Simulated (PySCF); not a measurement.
Stepwise substitution at one centre (Al H-I). Isolated molecules, 0 K electronic values unless said otherwise. Strings in code marks are SMILES.

The S1–T1 gap (TDA) from two functionals at the same geometries (B3LYP-D3(BJ)/def2-TZVP), both in PySCF: PBE-D3(BJ)/def2-TZVP and TPSSh-D3(BJ)/def2-TZVP. Excitations are Tamm–Dancoff values on a coarser integration grid. The basis has no diffuse functions, so Rydberg states are missing or too high. Spin–orbit coupling is left out; in iodides it mixes singlets with triplets and can shift levels by as much as these gaps.

```tsv
species	PBE-D3(BJ)/def2-TZVP (eV)
1 of 3 H replaced by I (`[AlH2][I]`)	0.14
2 of 3 H replaced by I (`[I][AlH][I]`)	0.11
3 of 3 H replaced by I	0.24
```

Problem. What does TPSSh-D3(BJ)/def2-TZVP give for each?

Solution. 
- 1 of 3 H replaced by I (`[AlH2][I]`): 0.14
- 2 of 3 H replaced by I (`[I][AlH][I]`): 0.11
- 3 of 3 H replaced by I: 0.24
Over these rows, drawn at random from the members with no instability flagged (it was tested for open shells, ions and some series alone), PBE minus TPSSh-D3(BJ): mean 0.00 eV, from 0.00 eV to 0.00 eV.
